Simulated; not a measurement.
Clusters of 5 atoms, binary: gap (eV) at several levels, gas phase, relaxed structures. Clusters are the lowest isomers that short searches found in that spin, judged at the geometry's level. Core potentials for Sb, Te in the def2 sets, no spin–orbit coupling. HOMO and LUMO are taken over both spins. Singlets are spin-restricted. The structures are stationary points that may keep the symmetry of their start. Remarks come from the PBE and PBE0 runs and from stability tests at other levels; not every state was tested.

```json
{"species": "As4P", "state": "doublet", "geometry": "B3LYP-D4/def2-SVP", "PBE-D4/def2-SVP": "0.95", "r2SCAN-D4/def2-TZVP": "1.47", "PBE0-D4/def2-SVP": "2.78", "PBE0-D4/def2-TZVP": "2.75", "remarks": "–"}
{"species": "Te4As⁺", "state": "singlet", "geometry": "PBE-D4/def2-SVP", "PBE-D4/def2-SVP": "0.90", "r2SCAN-D4/def2-TZVP": "1.12", "PBE0-D4/def2-SVP": "2.26", "PBE0-D4/def2-TZVP": "2.34", "remarks": "–"}
{"species": "Al2B3", "state": "doublet", "geometry": "PBE0-D4/def2-SVP", "PBE-D4/def2-SVP": "0.97", "r2SCAN-D4/def2-TZVP": "1.59", "PBE0-D4/def2-SVP": "2.65", "PBE0-D4/def2-TZVP": "2.66", "remarks": "spin-contaminated (⟨S²⟩ up to 0.87)"}
{"species": "B4C⁺", "state": "doublet", "geometry": "PBE0-D4/def2-SVP", "PBE-D4/def2-SVP": "1.58", "r2SCAN-D4/def2-TZVP": "2.27", "PBE0-D4/def2-SVP": "3.51", "PBE0-D4/def2-TZVP": "3.57", "remarks": "spin-contaminated (⟨S²⟩ up to 0.92)"}
{"species": "AlSi4⁺", "state": "singlet", "geometry": "PBE-D4/def2-SVP", "PBE-D4/def2-SVP": "1.34", "r2SCAN-D4/def2-TZVP": "1.47", "PBE0-D4/def2-SVP": "2.92", "PBE0-D4/def2-TZVP": "2.89", "remarks": "restricted SCF unstable in HF"}
{"species": "Li3Si2", "state": "doublet", "geometry": "PBE0-D4/def2-TZVP", "PBE-D4/def2-SVP": "0.68", "r2SCAN-D4/def2-TZVP": "0.95", "PBE0-D4/def2-SVP": "2.12", "PBE0-D4/def2-TZVP": "2.08", "remarks": "–"}
{"species": "SiTe4", "state": "singlet", "geometry": "r2SCAN-D4/def2-SVP", "PBE-D4/def2-SVP": "1.34", "r2SCAN-D4/def2-TZVP": "1.59", "PBE0-D4/def2-SVP": "2.85", "PBE0-D4/def2-TZVP": "2.89", "remarks": "–"}
{"species": "SbTe4", "state": "doublet", "geometry": "PBE-D4/def2-SVP", "PBE-D4/def2-SVP": "0.63", "r2SCAN-D4/def2-TZVP": "1.10", "PBE0-D4/def2-SVP": "2.23", "PBE0-D4/def2-TZVP": "2.25", "remarks": "–"}
```

Estimate the column for PBE-D4/def2-TZVP.

As4P 0.94; Te4As⁺ 0.95; Al2B3 0.98; B4C⁺ 1.65; AlSi4⁺ 1.30; Li3Si2 0.67; SiTe4 1.38; SbTe4 0.64.

Time and hardware: 90 timed runs behind this (inputs of 5 atoms) took 0.7 to 54 s of wall time each (median 6 s), on 4 threads of various Arm Neoverse and Intel Xeon processors. Of these: PBE-D4/def2-SVP single point (8 runs), 0.7 to 2.7 s each; PBE-D4/def2-TZVP single point (22 runs), 1.6 to 9.5 s each; r2SCAN-D4/def2-TZVP single point (22 runs), 3.2 to 27 s each; PBE0-D4/def2-TZVP single point (22 runs), 1.9 to 29 s each; r2SCAN-D4/def2-SVP relaxation, 18 s; PBE0-D4/def2-TZVP relaxation, 54 s. Launch command of the longest: `dft run in.yaml --threads 4 --pin off --events-out ev --progress --plain --max-ram 3916MiB`. Each time covers all that its run computed. The hosts were shared with other jobs. The program was a development build.
